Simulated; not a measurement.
The gradient vanishes at this geometry of C4.

```xyz
4

C      0.9833    -0.0187    -0.1934
C     -0.0187     0.9833     0.1934
C     -0.9833     0.0187    -0.1934
C      0.0187    -0.9833     0.1934
```
Charge 0, spin multiplicity 1.

Question: A frequency calculation with PBE/def2-TZVP, restricted follows. What does it show?

Answer: First-order saddle, 875i cm⁻¹. Modes (cm⁻¹): 875i, 545, 582, 638, 1214, 1288. The lowest imaginary mode moves mainly C1, C2, C3, C4. Stepping along it and relaxing lowers the energy by 160.9 kJ/mol: the atoms rearrange to a network that is planar, 5 bonds (2 C with 2 neighbours, 2 C with 3 neighbours), and the point group is then D2h (minimum). The multiplicity was held at 1; other spin states were not compared, and one may lie lower.
